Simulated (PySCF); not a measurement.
Ionisation energy of Hs⁹¹⁺ by level of theory

Hs⁹¹⁺ [Ne] 3s2 3p5 (2P) → Hs⁹²⁺ [Ne] 3s2 3p4 (3P), as a difference of total energies. Computed with PySCF 2.14 in an even-tempered Gaussian basis (18 s from 37 bohr⁻², ratio 2.2; 12 p from 48 bohr⁻², ratio 2.2; 5 d from 190 bohr⁻², ratio 2.4; 4 f from 280 bohr⁻², ratio 2.4; 4 g from 420 bohr⁻², ratio 2.4), with no relativity, point nucleus. Correlated levels: outer shells: 1s2 frozen; virtual orbitals above 40 to 60 times the deepest correlated orbital energy dropped. The calculations carry no spin-orbit coupling.

```csv
method,ionisation energy (eV)
UHF,13867.5
LDA,13869.9
PBE,13871.5
PBE0,13871.1
r2SCAN,13871.2
BHandHLYP,13870.6
revPBE,13871.4
MP2 (outer shells),13868.5
SCS-MP2 (outer shells),13868.4
```

Spin-orbit coupling is strong in these open shells (close to jj coupling). The scalar numbers leave it out and a first-order estimate fails, so it can dominate the gap to the real levels.

All relativistic terms are absent from these numbers, so their closeness to the reference says little about the methods.

For comparison: 14400 ± 300 eV (theoretical estimate listed by NIST; NIST Atomic Spectra Database, ionization energies).
